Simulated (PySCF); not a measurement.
**Electron correlation in At³⁺ (astatine, charge +3)**

[Xe] 4f14 5d10 6s2 6p2, high-spin 3P determinant. Calculation: PySCF 2.14, in def2-TZVPPD with the def2 core potential (60 electrons) (7s6p4d2f, 59 functions); scalar relativity through the core potential. Frozen: 5s2 5p6 5d10; 4 electrons correlated.

| level | correlation energy (mhartree) |
| --- | --- |
| CCSD | -49.76 |
| (T) | -0.73 |
| CCSD(T) | -50.49 |

Diagnostics: T1 = 0.0042, D1 = 0.0106, largest double amplitude 0.068.

Q: Is a single reference adequate?

A: Yes, within this model without spin-orbit coupling: T1 lies below 0.03 and no double amplitude reaches 0.07.

Spin-orbit coupling is strong in this species, so the high-spin LS determinant is a model state.
